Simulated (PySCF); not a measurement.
States of one metal complex from SC-NEVPT2 in the d shell, PySCF, above the ground state:

```json
{"2S+1": "3", "degeneracy": "3", "energy / cm⁻¹": "0", "f (electric dipole)": "–"}
{"2S+1": "1", "degeneracy": "3", "energy / cm⁻¹": "8930", "f (electric dipole)": "–"}
{"2S+1": "1", "degeneracy": "2", "energy / cm⁻¹": "9132", "f (electric dipole)": "–"}
{"2S+1": "3", "degeneracy": "3", "energy / cm⁻¹": "13791", "f (electric dipole)": "0"}
{"2S+1": "1", "degeneracy": "1", "energy / cm⁻¹": "19506", "f (electric dipole)": "–"}
{"2S+1": "3", "degeneracy": "3", "energy / cm⁻¹": "22070", "f (electric dipole)": "0"}
{"2S+1": "1", "degeneracy": "3", "energy / cm⁻¹": "24682", "f (electric dipole)": "–"}
{"2S+1": "1", "degeneracy": "3", "energy / cm⁻¹": "27334", "f (electric dipole)": "–"}
{"2S+1": "3", "degeneracy": "1", "energy / cm⁻¹": "28937", "f (electric dipole)": "0"}
{"2S+1": "1", "degeneracy": "2", "energy / cm⁻¹": "40748", "f (electric dipole)": "–"}
{"2S+1": "1", "degeneracy": "1", "energy / cm⁻¹": "53162", "f (electric dipole)": "–"}
```

Q: Which of these complexes, all computed at model or optimised geometries, gave the data?
A. [Ti(NCH)6]2+ (d2, octahedral)
B. [Ti(SH)5]3- (d2, square pyramidal)
C. CrF4 (d2, tetrahedral)
D. [Ni(H2O)4]2+ (d8, tetrahedral)

A: A. [Ti(NCH)6]2+ (d2, octahedral) has 3T1g, then 1T2g at 8930, 1Eg at 9132 cm⁻¹ (NEVPT2). The others: [Ti(SH)5]3- (d2, square pyramidal) has a 2S+1 = 3 state (97 % 3F), then a 2S+1 = 3 state (98 % 3F) at 1181, a 2S+1 = 3 state (99 % 3F) at 2849 cm⁻¹ (NEVPT2); [Ni(H2O)4]2+ (d8, tetrahedral) has 3E (from 3T1), then 3A2 (from 3T1) at 934, 3B2 (from 3T2) at 2138 cm⁻¹ (NEVPT2); CrF4 (d2, tetrahedral) has 3A2, then 3T2 at 12953, 1E at 13405 cm⁻¹ (NEVPT2).

On [Ti(NCH)6]2+: The geometry is a model, and the complex may not exist in this form. The ground state is orbitally degenerate in this regular structure, which would distort (Jahn–Teller). NEVPT2 lifts 3T2g from 11223 to 13791 cm⁻¹; on the d shell alone such lifts tend to overshoot.

Cost: 4 timed runs behind this (inputs of 5 to 19 atoms) needed 4.9 to 22 s of wall time each, on one thread of various Arm Neoverse and Intel Xeon processors. The hosts were shared with other jobs, which can slow a run.
